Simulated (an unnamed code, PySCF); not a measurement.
C₄H₁₁BO₂, SMILES COBOC(C)C.

Geometry: B3LYP-D3(BJ)/def2-SVP. One conformer was computed; it need not be the lowest.

Vertical ionisation energy (IE) and electron affinity (EA) in eV. Rows of orbital energies are one-electron estimates. Where ΔSCF, EOM or ADC give a negative EA the extra electron is unbound and the value depends on the basis.

```csv
level,IE,EA
"−ε(HOMO), −ε(LUMO), M06-2X/def2-TZVP (PySCF)",9.64,-1.60
"ΔSCF, PBE0/def2-SVPD (unnamed code), final states of multiplicity 2 and 2",?,?
```

Task: Fill in the missing entries. (The exact figures need the calculation; the answer reports its results.)

Result: 
- ΔSCF, PBE0/def2-SVPD (unnamed code), final states of multiplicity 2 and 2, IE: 10.09
- ΔSCF, PBE0/def2-SVPD (unnamed code), final states of multiplicity 2 and 2, EA: -1.42

Task: What vertical singlet–triplet gap does ΔSCF give with PBE0/def2-SVPD (unnamed code)? (The exact figures need the calculation; the answer reports its results.)

Result: 6.96 eV (triplet above singlet where positive).
